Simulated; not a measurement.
Gas-phase reaction in SMILES: CB(C)N [[amino(methyl)boranyl]methane] + H+ -> CB(C)[NH3+]
Geometries: B3LYP-D3(BJ)/def2-TZVP minima from the program, one conformer each, not searched for the lowest. Frequencies are from the program.

Wanted: proton affinity (enthalpy at 298 K, with B3LYP-D3(BJ) rigid-rotor harmonic-oscillator terms), positive where the reaction releases energy, in kJ/mol. Cores are frozen in the correlated levels unless marked. Spin-orbit coupling is left out. No relativistic terms. Basis-set limits of correlation are two-point, X^-3; Hartree-Fock from the larger set. [CCSD(T)-MP2]/basis is that difference in the basis named.

```tsv
level	program	proton affinity (kJ/mol)	minus last row
HF/STO-3G	unnamed code	1024.6	195.3
PBE/def2-TZVPD	unnamed code	828.6	-0.7
B3LYP-D3(BJ)/def2-TZVPD	unnamed code + dftd3	833.8	4.5
PBE0/6-31G*	unnamed code	849.2	19.9
PBE0-D4/def2-TZVP	unnamed code + dftd4	835.6	6.3
PBE0-D4/def2-TZVPD	unnamed code + dftd4	834.8	5.5
PBE0/def2-TZVP	unnamed code	836.6	7.3
r2SCANh-D4/def2-TZVPD	unnamed code + dftd4	836.1	6.8
LC-wPBE-D3(BJ)/def2-TZVPD	unnamed code + dftd3	839.2	9.9
wB97M-V/def2-TZVPD	unnamed code	820.4	-8.9
B2PLYP-D3(BJ)/def2-TZVPD	unnamed code + dftd3	827.6	-1.7
RPA@PBE/cc-pVTZ	unnamed code	848.1	18.8
SCS-MP2/6-31G*	unnamed code	846.3	17.0
CCSD/cc-pwCVTZ	unnamed code	839.9	10.6
RI-MP2/CBS(cc-pVTZ,cc-pVQZ)+[CCSD(T)-MP2]/cc-pVTZ	unnamed code	829.3	0.0
```
